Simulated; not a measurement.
Reactions of `CB1N=C1C`.

Gas-phase electronic energies from the program, PBE0-D4/def2-TZVP geometries. CBS: MP2 limit from def2 TZ/QZ plus the TZ coupled-cluster correction, frozen cores. This one scheme is used for every species, atoms too. DFT in def2-TZVPP. No spin–orbit coupling; open shells (•) take unrestricted orbitals. Spin–orbit coupling would lower the free atoms: a little for B, C. def2 core potentials past Kr. For Sn outer-core shells are correlated without core-valence functions, so the limit isn't a true one: a few kJ/mol of doubt a bond, and 10 to 20 or more in all where bonds break to atoms. One conformer a species, not always the lowest.

```csv
reaction,revPBE-D4 (kJ/mol),CCSD(T)/def2-SVP (kJ/mol),ωB97X-V (kJ/mol),LDA (SPW92) (kJ/mol),CCSD(T)/CBS(def2) (kJ/mol)
`CB1N=C1C` → `CB1C=N1` + `[CH2]` (triplet),466,452,481,551,469
`CB1N=C1C` → `NBC1C=C1`,85,88,91,71,78
`CB1N=C1C` → `CC1=NB1` + `[CH2]` (triplet),481,467,496,564,486
`CB1N=C1C` → `C=C1CBN1`,-26,-22,-16,-50,-25
`CB1N=C1C` → `BCN=C=C`,165,189,185,176,180
`CB1N=C1C` → `CNC1=CB1`,89,101,98,67,101
`CB1N=C1C` + `[SH][Sn][Cl]` → `C[S][Sn][Cl]` + `CB1C=N1`,46,55,51,54,46
`CB1N=C1C` → B• + 3 C• + 6 H• + N•,4594,4365,4586,5241,4545
`CB1N=C1C` → `BC1(C)C=N1`,204,211,220,223,211
`CB1N=C1C` → `BC1C=CN1`,168,197,194,140,187
```

Largest T1 diagnostic: 0.015, for `C[S][Sn][Cl]`.

Wall times of runs on species here (3 to 11 atoms): revPBE-D4/def2-TZVPP single point (12 runs), 0.46 to 4.4 s each on 2 threads; CCSD(T)/def2-TZVPP single point (12 runs), 1 s to 10 min each on 2 threads, plus one NVIDIA H100 GPU for one of the runs. They ran on various AMD EPYC, Arm Neoverse and Intel Xeon processors (where recorded). Some hosts and some GPUs were shared, so the times are rough. The program was a development build.
